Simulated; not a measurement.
Computed with an electronic-structure code on PBE0-D4/def2-TZVP structures; ΔE is electronic, products minus reactants. CCSD(T)/CBS adds triple-zeta CCSD(T) − MP2 to the extrapolated MP2 energy (def2 sets, frozen cores). This one scheme is used for every species. Functionals use def2-TZVPP. B3LYP here is the variant with VWN-RPA as its local correlation; programs differ in this. One conformer a species, not always the lowest.

Reaction (substitution at a C–F bond): `O[SiH2]C(O)(F)F` + NH₃ → `NC(O)(F)[SiH2]O` + H–F

`O[SiH2]C(O)(F)F`:

Z-matrix (Å, degrees):
```
Si
C 1 1.927
O 1 1.637 2 110.1
H 1 1.476 2 109.2 3 117.7
H 1 1.484 2 104.8 3 -121.8
F 2 1.379 1 109.3 3 56.4
O 2 1.349 1 112.7 3 -65.9
F 2 1.371 1 110.5 3 170.4
H 3 0.959 1 118.1 2 -58.1
H 7 0.968 2 109.0 1 178.8
```

NH₃:

Z-matrix (Å, degrees):
```
N
H 1 1.013
H 1 1.013 2 107.1
H 1 1.013 2 107.1 3 -114.5
```

`NC(O)(F)[SiH2]O`:

Z-matrix (Å, degrees):
```
C
O 1 1.392
F 1 1.400 2 107.2
N 1 1.416 2 111.6 3 116.3
Si 1 1.914 2 111.7 3 -116.9
H 2 0.966 1 108.6 3 74.1
H 4 1.016 1 109.8 2 -57.6
H 4 1.012 1 110.2 2 61.7
O 5 1.653 1 106.2 2 38.6
H 5 1.483 1 110.7 2 159.7
H 5 1.483 1 108.8 2 -77.2
H 9 0.958 5 117.3 1 97.1
```

H–F:

Cartesian coordinates in Å:
```
F 0.431 0.148 0.064
H -0.431 -0.148 -0.064
```

```
             level  ΔE (kcal/mol)  difference from CCSD(T)/CBS
         r2SCAN-D4            3.0                          2.8
           PBE0-D4            1.3                          1.1
          B3LYP-D4            2.4                          2.2
           ωB97M-V            2.3                          2.1
            B2PLYP            2.6                          2.4
              PBE0            2.2                          2.0
             B3LYP            4.1                          3.9
     HF/def2-QZVPP            5.9                          5.7
    MP2/def2-QZVPP           -0.9                         -1.1
SCS-MP2/def2-QZVPP            0.5                          0.3
       CCSD(T)/CBS            0.2                            0
```

Largest T1 diagnostic among the species: 0.012.

The D4 term adds −1.7 kcal/mol with B3LYP and −0.9 kcal/mol with PBE0; it sums over pairs of atoms, weighted by their polarisabilities, and B3LYP, whose exchange is more repulsive, gets the larger term. In def2-TZVPP, CCSD(T) changes the Hartree–Fock value by −4.9 kcal/mol (the triples alone add −0.5 kcal/mol) and MP2 changes it by −6.3 kcal/mol.

CCSD(T)/CBS has its own doubt, a few kJ/mol and more with outer-core shells, so smaller differences from it don't rank the levels.

Wall-clock times of runs on species here (2 to 12 atoms): B97M-V/def2-TZVPP single point (3 runs), 0.45 to 7.5 s each on 2 to 4 threads; B3LYP-D4/def2-TZVPP single point (4 runs), 0.25 to 13 s each on 2 to 4 threads; CCSD(T)/def2-QZVPP single point (2 runs), 0.75 to 10 s each on 2 threads; wB97M-V/def2-TZVPP single point (4 runs), 0.55 to 23 s each on 2 to 4 threads; PBE0-D4/def2-TZVP relaxation (4 runs), 0.76 s to 1.8 min each on 2 to 4 threads; CCSD(T)/def2-TZVPP single point (4 runs), 0.25 s to 7.6 min each on 2 to 4 threads. They ran on various AMD EPYC, Arm Neoverse and Intel Xeon processors (where recorded). Some hosts were shared with other jobs. The program was a development build.
